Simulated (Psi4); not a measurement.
The Psi4 input:
```
memory 2 GB

molecule {
0 1
Si   -0.02306863   -0.00441753    1.20707901
Br    0.95296278   -1.45162520   -0.22860751
Br   -0.94373533    1.45339221   -0.25422409
}

set {
  basis def2-svp
}

energy('r2scan')
print_variables()
```

What does this run give for the total energy, nuclear repulsion energy, dipole moment, number of basis functions?


- total energy: -5437.1111 Eh
- nuclear repulsion energy: 416.2934 Eh
- dipole moment: 0.81 D
- number of basis functions: 82
